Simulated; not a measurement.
The same isomerisation along the group B, Al, Ga, In.

Isolated molecules relaxed with PBE0-D4/def2-TZVP; ΔE leaves out vibrations. CBS: MP2 limit from def2 TZ/QZ plus the TZ coupled-cluster correction, frozen cores. This one scheme is used for every species. DFT in def2-TZVPP. def2 core potentials past Kr. For Ga, In outer-core shells are correlated without core-valence functions, which leaves a few kJ/mol of doubt a bond. Scalar relativity is left out up to krypton. One conformer a species, not always the lowest.

| reaction | ωB97X-V (kcal/mol) | r2SCAN-D4 (kcal/mol) | CCSD(T)/CBS(def2) (kcal/mol) |
| --- | --- | --- | --- |
| `CB(C)N` → `BN(C)C` | 32.3 | 34.8 | 33.2 |
| `[CH3][Al]([CH3])[NH2]` → `C[N](C)[AlH2]` | 35.3 | 38.7 | 38.0 |
| `[CH3][Ga]([CH3])[NH2]` → `C[N](C)[GaH2]` | 29.8 | 31.1 | 33.5 |
| `[CH3][In]([CH3])[NH2]` → `C[N](C)[InH2]` | 25.3 | 26.1 | 29.0 |

Largest T1 diagnostic: 0.017, for `C[N](C)[InH2]`.

Wall-clock times of runs on species here: CCSD(T)/def2-TZVPP single point (8 runs), 4.4 s to 3.8 min each. They ran on 2 to 4 threads of Arm Neoverse V1 or Arm Neoverse V2 (where recorded), plus one NVIDIA H100 GPU for one of the runs. Some shared hosts and GPUs; development build.
